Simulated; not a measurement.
The gradient vanishes at this geometry of C2H4Ge (drawn as C#[C][GeH3]).

```xyz
7

C      1.9819     0.0030     0.3012
C      0.7906     0.0011     0.1200
Ge    -1.0877    -0.0014    -0.1653
H      3.0357     0.0041     0.4611
H     -1.4683     1.2626    -0.9449
H     -1.4612    -1.2522    -0.9691
H     -1.7908    -0.0173     1.1969
```
Charge 0, spin multiplicity 1.

Q: A frequency calculation with PBE0/def2-TZVP, restricted follows. What does it show?

A: Minimum. Modes (cm⁻¹): 226, 226, 521, 622, 622, 723, 723, 840, 880, 880, 2163, 2178 (the lowest ones).
